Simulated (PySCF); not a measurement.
The aim was a calculation of CaCl$_{2}$, triplet, geometry from GFN2-xTB (such geometries of metal compounds can be far from the true shape) (a higher spin typed on purpose: for a closed-shell molecule this is an excited state) with WB97X/6-31G** (PySCF).

PySCF was given this input:
```python
from pyscf import gto, scf, dft

mol = gto.M(
    atom='''
Ca    0.43095307   -1.37044244   -0.06015462
Cl    0.64352842    1.12762644   -0.86225411
CI   -1.15053203    0.48465879    0.93302425
''',
    basis='6-31g**',
    spin=2,
    verbose=4,
)

mf = dft.UKS(mol)
mf.xc = 'wb97x'
mf.kernel()
```

The log (banner, timings and long lists left out):

```
Traceback (most recent call last):
  File "input.py", line 3, in <module>
  File "site-packages/pyscf/gto/mole.py", line 119, in M
  File "site-packages/pyscf/gto/mole.py", line 2558, in build
  File "site-packages/pyscf/gto/mole.py", line 394, in format_atom
  File "site-packages/pyscf/gto/mole.py", line 394, in <listcomp>
  File "site-packages/pyscf/gto/mole.py", line 373, in str2atm
  File "site-packages/pyscf/data/elements.py", line 1218, in _atom_symbol
RuntimeError: Unsupported atom symbol CI
```

Question: Why isn't this the intended calculation, and what should change?

Answer: The element symbol of atom 3 was typed as CI. The program stops before any SCF cycle: `RuntimeError: Unsupported atom symbol CI`. Mend: type Cl.
```diff
-CI   -1.15053203    0.48465879    0.93302425
+Cl   -1.15053203    0.48465879    0.93302425
 ''',
```
The mended run converges to -1597.91267 Eh.
